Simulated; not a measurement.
Q: Np II, configuration [Rn] 5f2 6d3 7s1 (not the ground configuration). All-electron calculation, Dirac Kohn-Sham, PBE, spin-unpolarised, spherical densities, finite nucleus; open shells fill j = l - 1/2 first; Fermi nuclear charge, rms radius 5.7436 fm. Program: a radial shooting solver on a logarithmic mesh with Libxc functionals. Some entries of the table are withheld. Estimate them.

| orbital | occ. | eigenvalue (eV) | r(max) (bohr) | <r^2> (bohr^2) |
|---|---|---|---|---|
| 1s1/2 | 2 | -118749.9 | 0.007972 | 0.0002542 |
| 2s1/2 | 2 | -22284.34 | 0.04778 | 0.003737 |
| 2p1/2 | 2 | (1) | 0.03397 | 0.002566 |
| 2p3/2 | 4 | (2) | 0.04303 | 0.003729 |
| 3s1/2 | 2 | -5658.491 | 0.1349 | 0.02417 |
| 3p1/2 | 2 | -5305.469 | 0.1247 | 0.02167 |
| 3p3/2 | 4 | -4372.397 | 0.1427 | 0.02778 |
| 3d3/2 | 4 | -3806.591 | 0.1097 | 0.02082 |
| 3d5/2 | 6 | -3618.360 | 0.1144 | 0.02244 |
| 4s1/2 | 2 | -1463.740 | 0.3001 | 0.1119 |
| 4p1/2 | 2 | -1303.096 | 0.2958 | 0.1113 |
| 4p3/2 | 4 | -1058.460 | 0.3305 | 0.1386 |
| 4d3/2 | 4 | -800.9211 | (3) | 0.1376 |
| 4d5/2 | 6 | -756.0578 | (4) | 0.1463 |
| 4f5/2 | 6 | -417.5504 | 0.2783 | 0.1391 |
| 4f7/2 | 8 | -405.7454 | 0.2827 | 0.1433 |
| 5s1/2 | 2 | -339.5760 | 0.6218 | 0.4769 |
| 5p1/2 | 2 | -276.4520 | 0.6388 | 0.5161 |
| 5p3/2 | 4 | -217.5489 | 0.7103 | 0.6410 |
| 5d3/2 | 4 | -124.3381 | 0.7646 | 0.8021 |
| 5d5/2 | 6 | -115.4706 | 0.7876 | 0.8542 |
| 6s1/2 | 2 | -61.2860 | 1.306 | 2.223 |
| 6p1/2 | 2 | -42.1999 | 1.415 | 2.737 |
| 6p3/2 | 4 | -31.6891 | 1.597 | 3.562 |
| 5f5/2 | 2 | -17.2723 | 0.9848 | 1.924 |
| 5f7/2 | 0 | -16.1441 | 1.002 | 2.018 |
| 7s1/2 | 1 | -10.3285 | 3.121 | 13.83 |
| 6d3/2 | 3 | -10.1979 | 2.095 | 7.633 |
| 6d5/2 | 0 | -9.3853 | 2.187 | 8.401 |

A: 
(1) 2p1/2 eigenvalue (eV): -21520.16
(2) 2p3/2 eigenvalue (eV): -17481.70
(3) 4d3/2 r(max) (bohr): 0.3181
(4) 4d5/2 r(max) (bohr): 0.3280

The run behind this needed 0.19 s of wall time on one thread (processor not recorded).
